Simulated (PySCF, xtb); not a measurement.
1,2-dichlorocyclobutene (C4H4Cl2), SMILES C1(Cl)=C(CC1)Cl.

Harmonic wavenumbers (cm⁻¹) from GFN2-xTB run with xtb at its own minimum, in rising order: 145, 186, 257, 337, 425, 505, 516, 807, 941, 986, 992, 1036, 1094, 1111, 1165, 1190, 1227, 1438, 1453, 1664, 3003, 3018, 3018, 3019.

Task: What does PBE-D3(BJ)/def2-SVP (PySCF) give at its own minimum? (The exact figures need the calculation; the answer reports its results.)

Result: 146, 188, 230, 347, 491, 520, 535, 804, 894, 916, 993, 1041, 1082, 1105, 1116, 1165, 1228, 1390, 1411, 1648, 2988, 2991, 3048, 3055. Paired by order, the mean absolute difference is 24 cm⁻¹ and the zero-point energies are 42.2 and 41.9 kcal/mol.
